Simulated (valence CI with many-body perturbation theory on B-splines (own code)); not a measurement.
E1 line list for Lv CIII

Method: relativistic CI+MBPT: four valence electrons over a frozen Dirac-Fock core [Ne], a basis of 11 s, 11 p, 10 d, 8 f, 5 g, 2 h functions for each j, with the one-electron correlation potential Σ1, the two-electron term Σ2, the three-electron term Σ3, Breit, model QED; selected CI, second order for the rest, scaled by the run's own slope (own B-spline code, finite nucleus).

No measured spectrum was set against this ion. As an estimate, large intervals hold to a few tenths of a per cent, small ones and those within an open d or f shell to about a per cent. Among the levels kept, up to 1100 cm⁻¹ of a level comes from second order outside the variational space, and about a tenth of that is noise between levels of different J, which matters for small intervals. The start configuration was taken from a lighter ion of the sequence.

Lines 1 to 50 of 556 in falling wavelength, among levels below 12591 eV, chosen from the strongest by gf and those to the six lowest levels. Wavelengths and rates use the calculated energies. Electric multipoles are in the length gauge, E1 and E2 with the static RPA response of the core. Weak lines are less certain than strong ones. Lines between different terms over intervals too small for the method are left out, as are lines whose strength nearly cancels. The highest levels of a list are the least certain.

Levels are named by their leading jj configuration (3d3/2^4 stands for four electrons in 3d with j = 3/2), which in mixed levels can hold well under half, so a name can repeat and another be missing. Letters in brackets count levels of one name in rising energy.

```tsv
λ vac (Å)	Upper	Lower	A (s⁻¹)	log gf	Branch %
58.60	(3s^2 3p1/2 4f7/2) J=3	(3s^2 3p1/2 4d5/2) J=2	7.98e+10	-0.54	0.0
56.73	(3s^2 3p1/2 4f7/2) J=4	(3s^2 3p1/2 4d5/2) J=3	1.07e+11	-0.33	0.0
40.34	(3s 3p1/2 3p3/2 3d5/2) J=5	(3s^2 3p3/2 3d5/2) J=4	4.31e+10	-0.94	48.5
40.11	(3s 3p1/2 3d5/2^2) J=5	(3s^2 3d5/2^2) J=4	5.37e+10	-0.85	0.7
38.78	(3s 3p1/2^2 4f5/2) J=3	(3s^2 3p1/2 4f5/2) J=2	1.19e+11	-0.73	0.0
38.77	(3s 3p1/2^2 3p3/2) J=2	(3s^2 3p1/2 3p3/2) J=2	3.18e+10	-1.45	41.7
37.75	(3s 3p1/2^2 4d5/2) J=3	(3s^2 3p1/2 4d5/2) J=2	1.67e+11	-0.60	0.0
37.29	(3s 3p1/2^2 3p3/2) J=2	(3s^2 3p1/2 3p3/2) J=1	4.24e+10	-1.35	55.6
36.13	(3s 3p1/2^2 3d3/2) J=1	(3s^2 3p1/2 3d3/2) J=2	8.30e+10	-1.31	59.7
35.61	(3p1/2^2 3d5/2^2) J=4	(3s 3p1/2 3d5/2^2) J=3 [b]	8.51e+10	-0.84	1.0
35.36	(3p1/2^2 3d5/2^2) J=4	(3s 3p1/2 3d5/2^2) J=4 [b]	7.38e+10	-0.90	0.9
34.63	(3s 3p1/2^2 3d3/2) J=2	(3s^2 3p1/2 3d3/2) J=2	7.11e+10	-1.19	30.6
34.47	(3s 3p1/2^2 3d3/2) J=1	(3s 3p1/2^2 3p3/2) J=1	3.83e+10	-1.69	27.5
34.45	(3s 3p1/2^2 3p3/2) J=1	(3s^2 3p1/2 3p3/2) J=2	9.66e+10	-1.29	0.2
33.82	(3s 3p1/2^2 4f5/2) J=2	(3s 3p1/2^2 4d3/2) J=1	4.31e+11	-0.43	0.0
33.65	(3s^2 3p1/2 4f5/2) J=3	(3s^2 3p1/2 4d3/2) J=2	4.71e+11	-0.25	0.0
33.28	(3s 3p1/2^2 3p3/2) J=1	(3s^2 3p1/2 3p3/2) J=1	3.93e+10	-1.71	0.1
33.23	(3s 3p1/2^2 4f5/2) J=3	(3s 3p1/2^2 4d3/2) J=2	3.81e+11	-0.36	0.0
33.10	(3s 3p1/2^2 3d3/2) J=2	(3s 3p1/2^2 3p3/2) J=1	2.45e+10	-1.70	10.5
32.94	(3p1/2^2 3d5/2^2) J=2	(3s 3p1/2 3d5/2^2) J=3 [a]	1.60e+11	-0.89	1.8
32.93	(3s^2 3p1/2 3d3/2) J=2	(3s^2 3p1/2 3p3/2) J=2	3.16e+10	-1.59	98.5
32.82	(3s^2 3p1/2 4f5/2) J=2	(3s^2 3p1/2 4d3/2) J=1	5.29e+11	-0.37	0.0
32.65	(3p1/2 3p3/2^2 3d3/2) J=3 [b]	(3s 3p3/2^2 3d3/2) J=4	1.28e+11	-0.84	0.0
32.35	(3p1/2^2 3d5/2^2) J=4	(3s 3p1/2 3d5/2^2) J=5	1.49e+11	-0.68	1.8
32.30	(3p1/2^2 3d3/2^2) J=2	(3p1/2^2 3p3/2 3d3/2) J=3	1.49e+11	-0.93	10.8
32.28	(3p1/2^2 3p3/2 3d5/2) J=4	(3s 3p1/2 3p3/2 3d5/2) J=5	9.61e+10	-0.87	0.2
32.24	(3p1/2^2 3d3/2 3d5/2) J=4	(3s 3p1/2 3d3/2 3d5/2) J=5	1.51e+11	-0.67	3.2
32.23	(3p1/2^2 3p3/2^2) J=2	(3s 3p1/2 3p3/2^2) J=3	1.64e+11	-0.89	0.2
32.13	(3p1/2^2 3p3/2 3d3/2) J=3	(3s 3p1/2 3p3/2 3d3/2) J=4	1.38e+11	-0.82	0.5
31.61	(3p1/2^2 3d3/2 3d5/2) J=3	(3s 3p1/2 3d3/2 3d5/2) J=4 [a]	1.44e+11	-0.82	3.2
31.01	(3s 3p1/2^2 3d3/2) J=1	(3s 3p1/2^2 3p3/2) J=2	1.64e+10	-2.15	11.8
29.90	(3s 3p1/2^2 3d3/2) J=2	(3s 3p1/2^2 3p3/2) J=2	2.35e+10	-1.80	10.1
29.04	(3s 3p1/2^2 4d5/2) J=2	(3s 3p1/2^2 4p3/2) J=1	1.11e+12	-0.15	0.1
28.76	(3s^2 3p1/2 4d5/2) J=3	(3s^2 3p1/2 4p3/2) J=2	1.23e+12	0.03	0.2
28.47	(3s^2 3p1/2 4d5/2) J=2	(3s^2 3p1/2 4p3/2) J=1	1.25e+12	-0.12	0.2
28.38	(3s 3p1/2^2 4d5/2) J=3	(3s 3p1/2^2 4p3/2) J=2	1.08e+12	-0.04	0.1
26.16	(3s^2 3p1/2 3d3/2) J=1	(3s^2 3p1/2 3p3/2) J=2	1.77e+10	-2.26	0.0
25.49	(3s^2 3p1/2 3d3/2) J=1	(3s^2 3p1/2 3p3/2) J=1	6.57e+09	-2.72	0.0
12.94	(3s 3p1/2 3d5/2^2) J=4 [b]	(3s^2 3d3/2 3d5/2) J=3	8.63e+11	-0.71	9.5
12.72	(3s 3p1/2 3d3/2 3d5/2) J=3 [d]	(3s^2 3d3/2^2) J=2	1.01e+12	-0.77	0.3
12.63	(3p1/2^2 3d5/2^2) J=4	(3s 3p1/2 3d3/2 3d5/2) J=3 [c]	5.65e+11	-0.91	6.9
12.27	(3s 3p1/2^2 3d5/2) J=3	(3s^2 3p1/2 3d3/2) J=2	5.32e+10	-2.08	1.3
12.22	(3s 3p1/2 3d5/2^2) J=3 [b]	(3s 3p1/2 3p3/2 3d5/2) J=2 [d]	2.54e+12	-0.40	20.6
12.13	(3s 3p1/2 3d3/2 3d5/2) J=4 [b]	(3s 3p1/2 3p3/2 3d3/2) J=3 [c]	8.35e+11	-0.78	4.5
12.09	(3s 3p1/2 3d5/2^2) J=3 [a]	(3s 3p1/2 3p3/2 3d5/2) J=2 [c]	8.34e+11	-0.89	9.4
12.07	(3s 3p1/2 3d5/2^2) J=5	(3s 3p1/2 3p3/2 3d5/2) J=4 [c]	2.10e+12	-0.30	27.3
12.04	(3s 3p1/2 3d5/2^2) J=4 [b]	(3s 3p1/2 3p3/2 3d5/2) J=3 [d]	3.46e+12	-0.17	38.1
12.03	(3s 3p1/2 3d3/2 3d5/2) J=3 [b]	(3s 3p1/2 3p3/2 3d3/2) J=3 [b]	8.43e+11	-0.89	6.1
12.01	(3s 3p1/2 3d5/2^2) J=3 [b]	(3s 3p1/2 3p3/2 3d5/2) J=3 [d]	1.25e+12	-0.72	10.1
12.01	(3s 3p1/2 3p3/2 3d5/2) J=2 [b]	(3s 3p1/2 3p3/2^2) J=2 [b]	1.33e+12	-0.84	3.3
```

Cost: the run behind this took 2.2 min of wall time on one thread of Arm Neoverse V1. The host was shared with other jobs.
